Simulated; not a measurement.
Reactions of `BNC[CH2][AlH2]`.

Calculated with an electronic-structure code (gas phase, PBE0-D4/def2-TZVP geometries, no zero-point term in ΔE). CCSD(T)/CBS is the MP2 limit (def2-TZVPP, def2-QZVPP) plus CCSD(T) − MP2 in def2-TZVPP, frozen cores. This one scheme is used for every species. Functionals use def2-TZVPP. Elements past krypton have def2 core potentials. For Br, Te outer-core shells are correlated without core-valence functions, which leaves a few kJ/mol of doubt a bond. Scalar relativity is left out up to krypton. Each species was taken in one conformer, which may not be the lowest. Close contacts that the SMILES don't draw, and that count in the energies: Al···N 2.27 Å in `BNC[CH2][AlH2]`.

```
                                                              reaction  CCSD(T)/CBS(def2) (kJ/mol)
                    `BNC[CH2][AlH2]` + CH₃OH → `CO[CH2][AlH2]` + `BNC`                           ?
                     `BNC[CH2][AlH2]` + `BO` → `BO[CH2][AlH2]` + `BNC`                          88
       `BNC[CH2][AlH2]` + `C1N[SiH2]1` → `[AlH2][N]1C[SiH2]1` + `BNCC`                           ?
 `BNC[CH2][AlH2]` + `O[SiH2][AlH2]` → `[AlH2][O][SiH2][AlH2]` + `BNCC`                        -155
                       `BNC[CH2][AlH2]` + H₂S → `BNCS` + `[CH3][AlH2]`                          23
                        `BNC[CH2][AlH2]` + HBr → `[AlH2][Br]` + `BNCC`                        -163
              `BNC[CH2][AlH2]` + `CC(C)N` → `CC(C)[NH][AlH2]` + `BNCC`                           ?
                    `BNC[CH2][AlH2]` + CH₃OH → `BNCOC` + `[CH3][AlH2]`                          28
`BNC[CH2][AlH2]` + `C[SiH2]O[SiH3]` → `C[SiH]([AlH2])O[SiH3]` + `BNCC`                          24
                  `BNC[CH2][AlH2]` + H₂Te → `[AlH2][CH2]C[TeH]` + `BN`                         -12
```

Task: Fill in the missing values. (Estimate.)

Result: The calculation gave: `BNC[CH2][AlH2]` + CH₃OH → `CO[CH2][AlH2]` + `BNC`: +75.3 kJ/mol; `BNC[CH2][AlH2]` + `C1N[SiH2]1` → `[AlH2][N]1C[SiH2]1` + `BNCC`: -110.6 kJ/mol; `BNC[CH2][AlH2]` + `CC(C)N` → `CC(C)[NH][AlH2]` + `BNCC`: -92.2 kJ/mol.

Largest T1 diagnostic: 0.014, for `BO[CH2][AlH2]`.

Wall-clock times of runs on species here (2 to 15 atoms): PBE0-D4/def2-TZVPP single point (24 runs), 0.25 to 6.5 s each; PBE0-D4/def2-TZVP relaxation (24 runs), 0.6 s to 1.9 min each; MP2/def2-QZVPP single point (15 runs), 4.6 to 48 s each; PBE0-D4/def2-TZVP vibrational analysis (21 runs), 1.5 s to 6.1 min each. They ran on 2 to 4 threads of various AMD EPYC, Arm Neoverse and Intel Xeon processors (where recorded). Some hosts were shared, so the times are rough. The program was a development build.
